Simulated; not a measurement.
One change: `FC(F)(F)O[SiH3]` becomes `F[SiH](Cl)C(F)(F)F`.

PBE0-D4/def2-TZVP geometries, multiplicity 1.

```json
{"property": "LUMO energy (B3LYP/def2-TZVPP) / eV", "`FC(F)(F)O[SiH3]`": "-0.44"}
{"property": "HOMO energy (ωB97M-V/def2-TZVPP) / eV", "`FC(F)(F)O[SiH3]`": "-12.06"}
{"property": "zero-point energy (PBE0-D4/def2-TZVP) / kJ/mol", "`FC(F)(F)O[SiH3]`": "117.2"}
{"property": "size of the dipole moment (B3LYP/def2-TZVPP) / D", "`FC(F)(F)O[SiH3]`": "2.15"}
{"property": "ideal-gas entropy at 298 K and 1 bar (rigid rotor, harmonic PBE0-D4/def2-TZVP) / J/(mol·K)", "`FC(F)(F)O[SiH3]`": "351"}
{"property": "size of the dipole moment (ωB97M-V/def2-TZVPP) / D", "`FC(F)(F)O[SiH3]`": "2.12"}
```

Question: What does the change do to each property? (Best estimate.)

Answer: the program gave:
```tsv
property	`F[SiH](Cl)C(F)(F)F`	shift
LUMO energy (B3LYP/def2-TZVPP) / eV	-0.53	-0.09
HOMO energy (ωB97M-V/def2-TZVPP) / eV	-11.85	0.21
zero-point energy (PBE0-D4/def2-TZVP) / kJ/mol	73.6	-43.6
size of the dipole moment (B3LYP/def2-TZVPP) / D	1.62	-0.53
ideal-gas entropy at 298 K and 1 bar (rigid rotor, harmonic PBE0-D4/def2-TZVP) / J/(mol·K)	376	25
size of the dipole moment (ωB97M-V/def2-TZVPP) / D	1.63	-0.49
```

With PBE0 the HOMO rises by 0.14 eV and the LUMO falls by 0.10 eV, so the gap narrows by about 0.24 eV. PBE moves the HOMO by 0.13 eV and ωB97M-V by 0.21 eV. The zero-point energy changes by -43.6 kJ/mol with -3 modes. Dipoles are sizes alone; their direction can turn. Modes under 60 cm⁻¹, often nearly free rotors, make the harmonic entropy too high.

B3LYP here is the variant with VWN-RPA as its local correlation; programs differ in this.

Positive LUMOs are unbound, so they and the gaps depend on the basis.

Wall-clock times of runs on species here (8 to 9 atoms): PBE0-D4/def2-TZVPP single point (2 runs), 3.1 to 4.1 s each; B97M-V/def2-TZVPP single point (2 runs), 8 to 9 s each; wB97M-V/def2-TZVPP single point (2 runs), 9.5 to 14 s each; PBE0-D4/def2-TZVP relaxation (2 runs), 44 to 48 s each; PBE0-D4/def2-TZVP vibrational analysis (2 runs), 2.3 to 2.7 min each. They ran on 4 threads of Arm Neoverse V1 (where recorded). Some hosts were shared, and the program was a development build.
